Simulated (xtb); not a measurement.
H3GeO3, charge +1, singlet, from a rough starting geometry (a state made from the parent by changing its charge); GFN2-xTB run with xtb.

The xtb input:
```
$ xtb mol.xyz --gfn 2 --chrg 1 --opt vtight --json

# file mol.xyz
7

O     -1.26799604    -1.03341981    -0.72759389
Ge    -0.06110170    -0.15359431    -0.08406752
O     -0.28756704     1.44701165     0.07212945
O      1.19938921    -1.07551401     0.38687842
H     -2.09212204    -0.63568040    -0.99927243
H      0.32511215     2.17895198     0.48243932
H      2.12809729    -0.78775681     0.72915137
```

Q: Write the output that xtb gives for this input, abridged.

A: 
```
   ID    Z sym.   atoms
    1    8 O      1, 3, 4
    2   32 Ge     2
    3    1 H      5-7

           -------------------------------------------------
          |                Calculation Setup                |
           -------------------------------------------------

           -------------------------------------------------
          |                 G F N 2 - x T B                 |
           -------------------------------------------------

          ...................................................
          :                      SETUP                      :
          :.................................................:
          :  # basis functions                  25          :
          :  # atomic orbitals                  24          :
          :  # shells                           12          :
          :  # electrons                        24          :
          :  max. iterations                   250          :
          :  Hamiltonian                  GFN2-xTB          :
          :  restarted?                      false          :
          :  GBSA solvation                  false          :
          :  PC potential                    false          :
          :  electronic temp.          300.0000000     K    :
          :  accuracy                    1.0000000          :
          :  -> integral cutoff          0.2500000E+02      :
          :  -> integral neglect         0.1000000E-07      :
          :  -> SCF convergence          0.1000000E-05 Eh   :
          :  -> wf. convergence          0.1000000E-03 e    :
          :  Broyden damping             0.4000000          :
          :  net charge                          1          :
          :  unpaired electrons                  0          :
          ...................................................

 iter      E             dE          RMSdq      gap      omega  full diag
   1    -13.2396800 -0.132397E+02  0.208E+01    4.07       0.0  T
   2    -13.4260316 -0.186352E+00  0.144E+01   11.69       1.0  T
   3    -15.3061155 -0.188008E+01  0.806E+00    6.04       1.0  T
   4    -15.1763090  0.129807E+00  0.789E+00    5.48       1.0  T
   5    -15.2977619 -0.121453E+00  0.152E+00    6.37       1.0  T
   6    -15.3066078 -0.884588E-02  0.730E-01    6.27       1.0  T
   7    -15.3090225 -0.241464E-02  0.290E-01    6.21       1.0  T
   8    -15.3093971 -0.374677E-03  0.114E-01    6.18       1.0  T
   9    -15.3095033 -0.106197E-03  0.164E-02    6.16       2.3  T
[...]
 * total energy  :   -15.2445191 Eh     change       -0.5856284E-02 Eh
 * total energy  :   -15.2456026 Eh     change       -0.1083477E-02 Eh
 * total energy  :   -15.2457409 Eh     change       -0.1383374E-03 Eh
 * total energy  :   -15.2457738 Eh     change       -0.3280862E-04 Eh
 * total energy  :   -15.2458012 Eh     change       -0.2749119E-04 Eh
 * total energy  :   -15.2458102 Eh     change       -0.8968323E-05 Eh
 * total energy  :   -15.2458172 Eh     change       -0.6988283E-05 Eh
 * total energy  :   -15.2458193 Eh     change       -0.2099190E-05 Eh
 * total energy  :   -15.2458212 Eh     change       -0.1892452E-05 Eh
 * total energy  :   -15.2458220 Eh     change       -0.7842390E-06 Eh
 * total energy  :   -15.2458221 Eh     change       -0.1618029E-06 Eh
 * total energy  :   -15.2458222 Eh     change       -0.3369016E-07 Eh
   *** GEOMETRY OPTIMIZATION CONVERGED AFTER 13 ITERATIONS ***
         :: total energy             -15.245822169839 Eh    ::
[...]

     #   Z          covCN         q      C6AA      α(0)
     1   8 O        1.588    -0.236    17.958     5.719
     2  32 Ge       2.362     0.502   220.793    29.807
     3   8 O        1.588    -0.282    18.733     5.841
     4   8 O        1.589    -0.252    18.227     5.761
     5   1 H        0.810     0.430     0.433     1.033
     6   1 H        0.807     0.416     0.455     1.060
     7   1 H        0.807     0.422     0.446     1.049

 Mol. C6AA /au·bohr⁶  :        852.736452
 Mol. C8AA /au·bohr⁸  :      41725.874625
 Mol. α(0) /au        :         50.270537

Wiberg/Mayer (AO) data.
largest (>0.10) Wiberg bond orders for each atom

 ---------------------------------------------------------------------------
     #   Z sym  total        # sym  WBO       # sym  WBO       # sym  WBO
 ---------------------------------------------------------------------------
     1   8 O    2.481 --     2 Ge   1.462     5 H    0.779     3 O    0.119
     2  32 Ge   4.326 --     1 O    1.462     4 O    1.418     3 O    1.370
     3   8 O    2.441 --     2 Ge   1.370     6 H    0.790     4 O    0.161
                             1 O    0.119
     4   8 O    2.469 --     2 Ge   1.418     7 H    0.784     3 O    0.161
     5   1 H    0.815 --     1 O    0.779
     6   1 H    0.827 --     3 O    0.790
     7   1 H    0.822 --     4 O    0.784
 ---------------------------------------------------------------------------

Topologies differ in total number of bonds
Writing topology from bond orders to xtbtopo.mol

molecular dipole:
                 x           y           z       tot (Debye)
 q only:        0.271       0.572       0.175
   full:        0.441       0.871       0.294       2.591
molecular quadrupole (traceless):
                xx          xy          yy          xz          yz          zz
 q only:        7.457       1.805      -2.148       7.120       1.750      -5.309
  q+dip:        8.406       2.418      -3.643       7.431       1.700      -4.763
   full:        7.990       2.879      -5.129       6.277       1.283      -2.861

optimized geometry written to: xtbopt.xyz

           -------------------------------------------------
          | TOTAL ENERGY              -15.245822169839 Eh   |
          | GRADIENT NORM               0.000065870180 Eh/α |
          | HOMO-LUMO GAP               5.916713403163 eV   |
           -------------------------------------------------

normal termination of xtb
```
